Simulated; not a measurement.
Reaction (formal exchange of groups at the Al–O bond): `BB[O][AlH2]` + `C1N[SiH2]1` → `[AlH2][CH]1N[SiH2]1` + `BBO`

Program: an electronic-structure code. Geometries: PBE0-D4/def2-TZVP. ΔE: electronic, gas phase. CCSD(T)/CBS adds triple-zeta CCSD(T) − MP2 to the extrapolated MP2 energy (def2 sets, frozen cores). DFT in def2-TZVPP. B3LYP here is the variant with VWN-RPA as its local correlation; programs differ in this. One conformer a species, not always the lowest.

| level | ΔE (kcal/mol) |
| --- | --- |
| r2SCAN-D4 | 30.3 |
| B97M-V | 30.7 |
| B3LYP-D4 | 31.6 |
| r2SCAN0-D4 | 30.8 |
| BHLYP-D4 | 33.1 |
| r2SCAN0 | 31.0 |
| HF/def2-TZVPP | 36.2 |
| CCSD/def2-TZVPP | 31.3 |

Question: What does CCSD(T)/CBS give? (An estimate is asked.)

Answer: Computed: +30.1 kcal/mol. The listed levels differ from it by 0.2, 0.6, 1.5, 0.7, 3.0, 0.9, 6.1, 1.2 kcal/mol.

Question: What do rigid-rotor, harmonic-oscillator terms from PBE0-D4/def2-TZVP frequencies (298.15 K, 1 bar) make of the CCSD(T)/CBS value? (Estimate.)

Answer: the program gave: ΔZPE = 0.0 kcal/mol, ΔH = +30.0 kcal/mol, ΔS = -8 J/(mol·K), ΔG = +30.6 kcal/mol.

Largest T1 diagnostic among the species: 0.014.

From BLYP to BHLYP (50 % exact exchange), in def2-TZVPP and without D4, ΔE moves by +2.3 kcal/mol. Leaving LDA and LC-ωPBE aside and taking each functional with its dispersion term where it has one, the values, not all of them listed here, spread over 6.0 kcal/mol, from revPBE-D4 to BHLYP-D4.

CCSD(T)/CBS has its own doubt, a few kJ/mol and more with outer-core shells, so smaller differences from it don't rank the levels.

Wall-clock times of runs on species here (7 to 10 atoms): revPBE-D4/def2-TZVPP single point (4 runs), 1 to 2.8 s each; PBE0-D4/def2-TZVPP single point (4 runs), 1.2 to 3.9 s each; r2SCAN-D4/def2-TZVPP single point (4 runs), 2.5 to 7 s each; PBE0-D4/def2-TZVP vibrational analysis (4 runs), 35 s to 2.9 min each. They ran on 2 threads of Arm Neoverse V1 or Arm Neoverse V2. The hosts were shared, so the times are rough. The program was a development build.
